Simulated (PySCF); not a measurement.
NMR problem set

Level of theory: shieldings: GIAO PBE0/pcSseg-1, coordinates at the GFN2-xTB level, in PySCF 2.14 (fast rotation and ring inversion assumed for equivalent nuclei, isolated molecule, single conformer, non-relativistic Hamiltonian).

Chemical shifts δ = σref − σ; TMS for ¹H (31.72 ppm) and ¹³C (186.93 ppm), all at this level. Splittings of carbon signals by F and P are missing where no couplings were computed. Where no couplings were computed, multiplicities follow the n + 1 count of equivalent neighbours, and m marks all less simple cases (inequivalent or close neighbours, rings, F or P nearby). Shifts are as computed. Against solution values, carbons near 30 ppm lie about +3 ppm off and those near 130 ppm about +5 ppm. Of 1211 compounds with measured shifts, 218 miss one by over three times the rms of a fit or turn the order of signals round; such compounds aren't used in these exercises.

Q: C$_{11}$H$_{12}$. ¹H NMR (300 MHz, computed): δ 7.68 (m, 2H), 7.55 (m, 1H), 7.52 (m, 2H), 6.97 (d, 1H), 6.19 (m, 1H), 5.92 (m, 1H), 5.50 (m, 1H), 5.42 (m, 1H), 3.12 (m, 2H). ¹³C{¹H} NMR (computed): δ 146.5 (CH), 143.2 (C), 139.4 (CH), 138.5 (CH), 134.3 (CH), 133.8 (CH), 132.4 (CH), 122.6 (CH2), 39.5 (CH2). Give a structure.

A: `C=CC/C=C\c1ccccc1`. Rings plus π bonds: 6 (1 ring in the answer). 9 carbon signals for 11 carbons: some carbons are equivalent by symmetry or fast rotation. Carbon types of the structure: 1 × C, 8 × CH, 2 × CH2, which accounts for all hydrogens. δC 146.5, 139.4, 138.5: alkene CH; as expected for a trigonal carbon in a double bond. δC 143.2: substituted aromatic carbon. δC 134.3, 133.8, 132.4: aromatic CH; the aromatic region. δC 122.6: terminal =CH2 carbon; an sp2 carbon of a C=C bond.

The shifts were computed for this structure.

Q: C$_{8}$H$_{7}$OP. ¹H NMR (600 MHz, computed): δ 7.66 (m, 1H), 7.37 (m, 1H), 7.06 (m, 1H), 6.69 (m, 1H), 6.56 (m, 1H), 5.66 (m, 1H), 5.50 (m, 1H). ¹³C{¹H} NMR (computed): δ 274.7, 154.8, 151.6, 141.8, 128.0, 126.0, 125.7, 118.9. Identify the compound.

A: SMILES C(=CC=C)=Pc1ccco1. 8 carbon signals for 8 carbons: no two carbons are equivalent. Carbon types of the structure: 2 × C, 5 × CH, 1 × CH2, which accounts for all hydrogens. δC 154.8: substituted aromatic carbon next to the ring oxygen. δC 141.8, 125.7: alkene CH; as expected for a trigonal carbon in a double bond. δC 128.0, 118.9: aromatic CH. δC 126.0: terminal =CH2 carbon; an sp2 carbon of a C=C bond.

The data come from this structure; uniqueness wasn't tested.

Q: C$_{11}$H$_{12}$. ¹H NMR (300 MHz, computed): δ 6.54 (d, 1H), 6.51 (m, 1H), 6.45 (d, 1H), 6.32 (d, 1H), 6.26 (d, 1H), 5.65 (m, 1H), 5.39 (m, 1H), 5.07 (m, 1H), 4.97 (m, 1H), 2.17 (s, 3H). ¹³C{¹H} NMR (computed): δ 154.6 (C), 149.8 (C), 148.2 (CH), 146.2 (C), 140.1 (CH), 139.6 (CH), 132.4 (CH), 131.1 (CH), 118.6 (CH2), 118.1 (CH2), 28.9 (CH3). Give a structure.

A: `InChI=1S/C11H12/c1-4-11-7-5-9(2)10(3)6-8-11/h4-8H,1-2H2,3H3`. The formula gives 6 degrees of unsaturation (1 ring in the answer). 11 carbon signals for 11 carbons: no two carbons are equivalent. Carbon types of the structure: 3 × C, 5 × CH, 2 × CH2, 1 × CH3, which accounts for all hydrogens. δC 154.6, 149.8, 146.2: fully substituted alkene carbon; the olefinic region. δC 148.2, 140.1, 139.6, 132.4, 131.1: alkene CH; an sp2 carbon of a C=C bond. δC 118.6, 118.1: terminal =CH2 carbon; an sp2 carbon of a C=C bond. δH 2.17: hydrogen on an allylic methyl carbon; allylic position.

The data come from this structure; uniqueness wasn't tested.

Q: C$_{5}$H$_{8}$F$_{4}$. ¹H NMR (500 MHz, computed): δ 4.66 (m, 1H), 2.21 (m, 1H), 1.59 (m, 3H), 1.46 (d, 3H). ¹³C{¹H} NMR (computed): δ 135.7, 92.9, 50.0, 23.2, 13.4. Give a structure.

A: SMILES C[C@@H](F)[C@H](C)C(F)(F)F. The formula gives 0 degrees of unsaturation. 5 carbon signals for 5 carbons: no two carbons are equivalent. Carbon types of the structure: 1 × C, 2 × CH, 2 × CH3, which accounts for all hydrogens. δC 135.7: CF3 carbon; 3 electronegative neighbours deshield it. δC 92.9: sp3 CH bonded to F; deshielded by the electronegative neighbour. δC 23.2, 13.4: methyl carbon; saturated and bonded to C and H only. δH 4.66: hydrogen on an sp3 CH bonded to F; its carbon carries F, hence the downfield position.

The shifts were computed for this structure.

Q: C$_{11}$H$_{12}$. ¹H NMR (400 MHz, computed): δ 6.37 (m, 1H), 6.29 (m, 1H), 6.27 (m, 1H), 6.01 (m, 1H), 5.82 (m, 1H), 2.80 (sept, 1H), 1.27 (d, 6H). ¹³C{¹H} NMR (computed): δ 136.0, 131.4, 128.7, 125.2, 116.1, 105.6, 100.8, 87.4, 25.3, 24.7. What is it?

A: SMILES C=CC#C/C=C/C#CC(C)C. Rings plus π bonds: 6 (no ring in the answer). 10 carbon signals for 11 carbons: some carbons are equivalent by symmetry or fast rotation. Carbon types of the structure: 4 × C, 4 × CH, 1 × CH2, 2 × CH3, which accounts for all hydrogens. δC 136.0: terminal =CH2 carbon; as expected for a trigonal carbon in a double bond. δC 131.4, 128.7, 125.2: alkene CH; the olefinic region. δC 116.1, 105.6, 100.8, 87.4: alkyne carbon. δH 6.37, 6.29, 6.27: hydrogen on an alkene CH; olefinic region.

The shifts were computed for this structure.

Run times: 5 timed runs behind this (PBE0/pcSseg-1 NMR shielding; inputs of 17 to 23 atoms) took 23 s to 2.1 min of wall time each (median 89 s), on one thread (processor not recorded).
